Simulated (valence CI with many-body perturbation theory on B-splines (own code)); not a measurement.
From CI to CI+MBPT in Ra38+

Calculated by relativistic CI+MBPT: four valence electrons over a frozen Dirac-Fock core [Kr] 4d10, a basis of 8 s, 8 p, 9 d, 9 f, 6 g, 3 h, 2 i functions for each j, with the one-electron correlation potential Σ1, the two-electron term Σ2, the three-electron term Σ3, Breit, model QED; selected CI, second order for the rest (own B-spline code, finite nucleus).

No measured spectrum was set against this ion. As an estimate, large intervals hold to a few tenths of a per cent, small ones and those within an open d or f shell to about a per cent. Core correlation moves these levels by up to 7200 cm⁻¹, and in measured spectra 5 to 20 % of such shifts remained as error; rates that hang on mixing are uncertain with them. Only levels of the ground parity were solved; by the run's estimate the other parity begins above the list, which can be wrong where configurations are misplaced.

Each rung adds one term. CI alone is the Dirac-Coulomb CI over the frozen core; QED comes last and gives the full result, which names the levels. Energies are above (4f5/2^4) J=4 on the same rung, in eV. A blank means that the level has no clear partner on that rung.

Levels are named by their leading jj configuration (3d3/2^4 stands for four electrons in 3d with j = 3/2), which in mixed levels can hold well under half, so a name can repeat and another be missing. Letters in brackets count levels of one name in rising energy.

```
                    Level  CI alone    + Σ1    + Σ2    + Σ3  + Breit    Full
            (4f5/2^4) J=2     5.549   5.549   5.124   5.219    5.382   5.379
  (4f5/2^3 4f7/2) J=5 [a]     7.672   7.780   8.022   8.043    7.631   7.668
  (4f5/2^3 4f7/2) J=4 [a]    11.374  11.474  11.497  11.521   11.229  11.261
  (4f5/2^3 4f7/2) J=6 [a]    11.743  11.875  12.097  12.104   11.436  11.480
  (4f5/2^3 4f7/2) J=1 [a]    11.952  12.063  11.977  12.088   11.916  11.951
      (4f5/2^3 4f7/2) J=7    13.399  13.524  13.652  13.642   12.867  12.907
  (4f5/2^3 4f7/2) J=3 [a]    13.516  13.631  13.571  13.648   13.339  13.375
  (4f5/2^3 4f7/2) J=2 [a]    13.948  14.062  13.853  13.931   13.691  13.726
      (4f5/2^3 4f7/2) J=8    14.457  14.578  14.663  14.671   13.772  13.810
  (4f5/2^3 4f7/2) J=3 [b]    14.512  14.628  14.373  14.482   14.258  14.294
  (4f5/2^3 4f7/2) J=2 [b]    15.284  15.411  15.306  15.250   14.954  14.994
            (4f5/2^4) J=0    15.765  15.796  14.999  15.101   15.378  15.380
  (4f5/2^3 4f7/2) J=5 [b]    17.345  17.481  17.331  17.377   16.864  16.906
(4f5/2^2 4f7/2^2) J=6 [a]    19.004  19.211  19.585  19.576   18.777  18.846
  (4f5/2^3 4f7/2) J=4 [b]    19.661  19.824  19.542  19.704   19.225  19.275
(4f5/2^2 4f7/2^2) J=7 [a]    20.891  21.119  21.483  21.505   20.465  20.541
(4f5/2^2 4f7/2^2) J=8 [a]    22.313  22.546  22.863  22.909   21.703  21.780
  (4f5/2^3 4f7/2) J=1 [b]    22.469  22.608  21.986  22.108   22.025  22.064
  (4f5/2^3 4f7/2) J=4 [c]                    22.773  22.899   22.421  22.474
(4f5/2^2 4f7/2^2) J=4 [a]                    23.320  23.361   22.739  22.805
(4f5/2^2 4f7/2^2) J=2 [a]    23.288  23.512  23.576  23.668   23.134  23.205
(4f5/2^2 4f7/2^2) J=5 [a]    23.892  24.098  24.008  24.060   23.392  23.456
(4f5/2^2 4f7/2^2) J=3 [a]    23.661  23.889  23.996  24.084   23.458  23.532
(4f5/2^2 4f7/2^2) J=5 [b]    24.310  24.522  24.484  24.524   23.841  23.908
(4f5/2^2 4f7/2^2) J=2 [b]    24.162  24.375  24.373  24.374   23.884  23.952
  (4f5/2^3 4f7/2) J=6 [b]    24.742  24.910  24.544  24.648   23.994  24.043
    (4f5/2^2 4f7/2^2) J=1    24.623  24.854  25.029  25.035   24.468  24.542
(4f5/2^2 4f7/2^2) J=3 [b]    25.061  25.260  24.979  25.107   24.633  24.693
    (4f5/2^2 4f7/2^2) J=9    26.268  26.503  26.656  26.725   25.377  25.452
(4f5/2^2 4f7/2^2) J=8 [b]    26.229  26.467  26.753  26.740   25.493  25.569
(4f5/2^2 4f7/2^2) J=4 [b]    26.397  26.626  26.667  26.717   26.024  26.096
```

Problem. How does the ionisation energy move along the ladder, and which term matters most?

Solution. CI alone 1647.7, + Σ1 1651.4, + Σ2 1661.8, + Σ3 1661.9, + Breit 1661.3, + QED 1661.5 eV. The largest step is Σ2, 10.4 eV. NIST lists 1680 ± 80 eV (theoretical).

Time and hardware: the run behind this took 4 min of wall time on one thread of Intel Xeon Platinum 8488C (Sapphire Rapids). The host was shared with other jobs.
